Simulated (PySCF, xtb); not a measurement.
C₂H₈GaN, SMILES C[N](C)[GaH2].

Harmonic wavenumbers (cm⁻¹) from GFN2-xTB run with xtb at its own minimum, in rising order: 168, 168, 213, 267, 269, 294, 394, 431, 509, 667, 959, 1046, 1088, 1118, 1182, 1236, 1403, 1409, 1460, 1464, 1493, 1499, 1674, 1715, 2876, 2877, 2901, 2908, 2921, 2921.

Task: What does ωB97X-D3(BJ)/def2-SVP (PySCF) give at its own minimum? (An estimate is asked for; the answer gives what the named calculation found.)

Result: 180, 231, 242, 293, 296, 332, 526, 590, 606, 747, 1038, 1096, 1122, 1174, 1272, 1320, 1444, 1463, 1469, 1471, 1492, 1511, 2018, 2023, 2999, 3004, 3058, 3065, 3148, 3149. Paired by order, the mean absolute difference is 95 cm⁻¹ and the zero-point energies are 56.5 and 60.6 kcal/mol.
